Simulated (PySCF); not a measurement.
**Static response to an electric field**

Ge(tBu)Cl3, C4H9Cl3Ge.
Structure used (PBE0-D3(BJ)/def2-SVP), in Å, numbered top down from 1:
```xyz
17
C4H9Cl3Ge angstrom
Ge     0.082    0.032   -1.748
C     -0.014   -0.003    0.214
C     -1.484    0.120    0.606
C      0.803    1.179    0.731
C      0.577   -1.334    0.674
H     -1.572    0.104    1.706
H     -1.924    1.062    0.246
H     -2.084   -0.714    0.209
H      0.400    2.139    0.375
H      1.857    1.112    0.422
H      0.774    1.190    1.834
H      1.627   -1.445    0.360
H      0.009   -2.191    0.281
H      0.549   -1.387    1.776
Cl     2.120    0.006   -2.433
Cl    -0.842    1.793   -2.568
Cl    -0.905   -1.664   -2.626
```

Level: B3LYP/def2-SVPD (PySCF), static field, nuclei fixed, core orbitals frozen in the response. The polarisability tensor in these axes (au):

```
x   117.85  -0.01  -0.32
y    -0.01 117.83  -0.22
z    -0.32  -0.22 126.99
```

Problem. Give the principal values, the mean and the anisotropy Δα = √{½[(α1 − α2)² + (α2 − α3)² + (α1 − α3)²]}.

Solution. Principal values 117.81, 117.85 and 127.01 au; mean 120.89 au = 17.91 Å³ = 19.93 × 10⁻⁴⁰ C²·m²/J; Δα = 9.18 au (8 % of the mean).

Problem. What is the dipole moment, and where does it point?

Solution. (-0.18, -0.06, 3.42) D, 3.42 D in size, pointing from the negative to the positive side. Measured along this direction, the outermost atoms are Cl16, Cl17 and Cl15 at the negative end and H6, H11 and H14 at the positive end.

Problem. Refractivity n − 1 of an ideal gas of it at 273.15 K and 1 atm, from the electronic α?

Solution. N = p/kT = 2.6868 × 10¹⁹ cm⁻³, so n − 1 = 2π × N × 17.91 × 10⁻²⁴ cm³ = 3024 × 10⁻⁶ at long wavelengths.

Problem. Molar refractivity from α?

Solution. Lorentz–Lorenz: R = (4π/3)N_A α = 2.5225 cm³/(mol·Å³) × 17.91 Å³ = 45.2 cm³/mol, in the limit of long wavelengths.

Problem. Give the eigenvalues of the traceless quadrupole moment Θ = ½Σq(3rr − r²1), origin at the centre of nuclear charge.

Solution. -1.95, -1.91, 3.86 D·Å. The values depend on the origin, since the dipole doesn't vanish. The electronic extent ⟨r²⟩ about the same centre is 1932 bohr², a root-mean-square distance of 2.16 Å for the 116 electrons.

Problem. What depolarisation ratio follows for Rayleigh scattering of linearly polarised light, taking the static tensor?

Solution. ρ = 3Δα²/(45ᾱ² + 4Δα²) = 252.5/(657653 + 336.7) = 0.000384.

Geometry: PBE0-D3(BJ)/def2-SVP; no solvent, vibrations or thermal averaging. The calculation is non-relativistic, for germanium too.

Cost: the TDDFT B3LYP/def2-SVPD run behind this (17 atoms in its input) took 76 s of wall time on 2 threads of AMD EPYC 7R43, with a peak memory of 1.6 GiB. The host was shared with other jobs.
